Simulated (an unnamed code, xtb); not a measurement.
One start, two levels: C2H9BN (charge -1), drawn as C[BH2-]NC.

```xyz
13

N     -0.4267    -0.0377    -0.7624
B      0.2888     0.0234     0.6049
C     -0.0646    -1.2822     1.4609
C     -0.2251     1.2069    -1.5049
H      0.0146    -0.8085    -1.3157
H     -0.0700     0.9859     1.2128
H      1.4711     0.0807     0.4480
H      0.4168    -1.2134     2.4585
H      0.3088    -2.1880     0.9392
H     -1.1641    -1.3603     1.5920
H     -0.6770     2.0645    -0.9600
H     -0.7298     1.1297    -2.4910
H      0.8573     1.3989    -1.6821
```
Charge -1, spin multiplicity 1.

With GFN2-xTB (xtb 6.7.1) the first stationary point (minimum) lies 4.27 kcal/mol below the start; the intended bonds are there; point group C1.

### Question
What does PBE0-D3(BJ)/def2-TZVPD, restricted as run in the unnamed code give from the same start?

### Answer
The same connectivity: the first stationary point (minimum) lies 4.52 kcal/mol below the start; the intended bonds are there; point group C1.
Bonds (Å): N1–B2 1.550, N1–C4 1.436, N1–H5 1.015, B2–C3 1.633, B2–H6 1.245, B2–H7 1.264, C3–H8 1.099, C3–H9 1.103, C3–H10 1.100, C4–H11 1.097, C4–H12 1.102, C4–H13 1.113; angles (°): B2–N1–C4 114.3, B2–N1–H5 109.3, C4–N1–H5 108.6, N1–B2–C3 110.3, N1–B2–H6 108.3, N1–B2–H7 110.9, C3–B2–H6 110.9, C3–B2–H7 109.4, H6–B2–H7 107.0, B2–C3–H8 112.0, B2–C3–H9 112.2, B2–C3–H10 112.0, H8–C3–H9 106.4, H8–C3–H10 107.3 (the first ones only). PBE0-D3(BJ): Another start of this set ends 13.8 kcal/mol lower at this level (C[BH-](C)N; C1). Bonds are judged by distance (1.2 times the sum of covalent radii, 1.32 for bridging hydrogen, 1.5 where pieces are held stiffly; atoms across a flat four-ring of two O, N, S or halogen bridges, and doubly bridged s-block atoms, are not joined).
